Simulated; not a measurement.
Geometry optimisation, RHF/def2-SVP.

Input file:

```yaml
crystal:
  periodic: [false, false, false]
  atoms:
    - { symbol: Si, position_ang: [0.7439, -2.3403, 0.8945] }
    - { symbol: O, position_ang: [0.0835, -0.7619, 0.719] }
    - { symbol: C, position_ang: [0.1004, -0.1531, -0.5788] }
    - { symbol: C, position_ang: [-0.3638, 1.2179, -0.469] }
    - { symbol: "N", position_ang: [-1.5871, 1.7347, -0.6735] }
    - { symbol: C, position_ang: [-1.0185, 2.9263, -0.2635] }
    - { symbol: "N", position_ang: [0.1556, 2.3803, -0.0829] }
    - { symbol: H, position_ang: [-0.0104, -3.185, -0.0303] }
    - { symbol: H, position_ang: [2.1271, -2.2732, 0.5256] }
    - { symbol: H, position_ang: [0.5581, -2.7449, 2.3106] }
    - { symbol: H, position_ang: [-0.4753, -0.7248, -1.2642] }
    - { symbol: H, position_ang: [1.1864, -0.0583, -0.9026] }
    - { symbol: H, position_ang: [-1.4797, 3.9474, -0.1701] }
basis:
  gaussian: { orbitals: def2-SVP }
hamiltonian:
  xc: hf
relax:
  f_tol: 0.02
  max_steps: 50
```

Command:

```bash
$ dft run input.yaml --threads 2 --pin off --max-ram 3072MiB --backend cpu --events-out ev --progress --plain --runs-dir out
```

Q: Where does it end, and by what steps?

A: The run ended unconverged. The force dipped under the threshold on the way, but the program's further checks kept it going. After 49 steps the energy has fallen by 1.505 eV; H9 moved furthest, 1.13 Å.

```tsv
step	energy less start (eV)	largest force component (eV/Å)	accepted
0	0.0000	6.597	yes
2	-1.3233	1.811	yes
4	-1.4383	0.411	yes
6	-1.4660	0.250	yes
8	-1.4779	0.269	yes
10	-1.4860	0.115	yes
12	-1.4849	0.385	no
14	-1.4898	0.054	yes
16	-1.4906	0.031	yes
18	-1.4913	0.038	yes
20	-1.4918	0.085	yes
22	-1.4924	0.067	yes
24	-1.4931	0.051	yes
26	-1.4935	0.033	yes
28	-1.4937	0.065	yes
30	-1.4940	0.050	yes
32	-1.4944	0.016	yes
34	-1.4947	0.013	yes
36	-1.4951	0.043	yes
38	-1.4942	0.194	no
40	-1.4966	0.129	yes
42	-1.4980	0.104	yes
44	-1.4998	0.277	yes
46	-1.5033	0.062	yes
48	-1.5044	0.188	no
49	-1.5055	0.072	yes
```

```xyz
13
Properties=species:S:1:pos:R:3
Si 0.766 -1.981 0.980
O -0.416 -1.209 0.107
C -0.312 -0.371 -0.988
C -0.536 1.039 -0.566
N -1.219 1.987 -1.049
C -0.597 2.693 0.086
N 0.086 1.753 0.577
H 0.999 -3.332 0.419
H 2.027 -1.212 0.898
H 0.300 -2.093 2.372
H -1.056 -0.628 -1.740
H 0.676 -0.416 -1.459
H -0.696 3.735 0.378
```

Run time: 56 s on 2 threads of AMD EPYC 9R45 96-Core Processor (Zen 5), with other jobs on the host, peak memory 0.34 GiB.
